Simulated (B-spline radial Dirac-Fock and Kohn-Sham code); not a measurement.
## What relativity does to the binding energies of Ds⁶⁶⁺

System: the Ds⁶⁶⁺ ion, configuration [Kr] 4d8 (predicted ground configuration).

Both columns are ΔSCF binding energies of the configuration average from a radial B-spline solver: non-relativistic Hartree-Fock with a point nucleus, and Dirac-Fock with a finite nucleus and the Coulomb interaction alone, averaged over the two j levels with weights 2j+1.

```
shell  Hartree-Fock (eV)  Dirac-Fock (eV)  shift (eV)  shift (%)
   1s           150215.4         187082.5   +36867.10     +24.54
   2s            30370.1          41005.9   +10635.76     +35.02
   2p            29634.2          33421.5    +3787.21     +12.78
   3s            10879.4          13806.9    +2927.50     +26.91
   3p            10520.8          11700.6    +1179.80     +11.21
   4s             5271.5           6301.6    +1030.16     +19.54
   4p             5094.7           5533.2     +438.51      +8.61
   4d             4784.6           4837.4      +52.78      +1.10
```

Relativity binds 1s, 2s, 2p, 3s, 3p, 4s, 4p, 4d more strongly, among those listed most of all 2s in relative terms.

Values without a named source are computed, but for edge energies of neutral atoms, which are taken from tables.
